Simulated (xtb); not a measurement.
C$_{2}$H$_{9}$GaN, charge +1, singlet, at a GFN2-xTB geometry (such geometries of metal compounds can be far from the true shape).

xtb was given this input:
```
$ xtb mol.xyz --gfn 0 --chrg 1 --alpb benzene --json

# file mol.xyz
13

Ga     0.01230320     0.27085287     0.07317890
C      1.56217051     0.91239822    -1.08138031
H      2.48093940     0.40995923    -0.76770611
H      1.69143509     1.99225895    -0.97680614
H      1.35524775     0.67334755    -2.12801519
C     -1.51190352     0.36240503     1.42058717
H     -2.42862361    -0.00827270     0.95410195
H     -1.66612628     1.39262866     1.75006911
H     -1.26863868    -0.25754025     2.28741157
N     -0.07882585    -1.91227677    -0.51159490
H     -0.77979814    -2.08684462    -1.23480529
H     -0.32440056    -2.51666217     0.27535179
H      0.80874464    -2.25819564    -0.88222419
```

**Question.** What does this run give for the HOMO-LUMO gap, partial charges in atom order?

**Answer.** 
The HOMO-LUMO gap comes out as 3.48 eV and the partial charges in atom order is Ga1 0.73, C2 -0.47, H3 0.21, H4 0.20, H5 0.21, C6 -0.47, H7 0.21, H8 0.20, H9 0.21, N10 -1.27, H11 0.42, H12 0.42, H13 0.42.
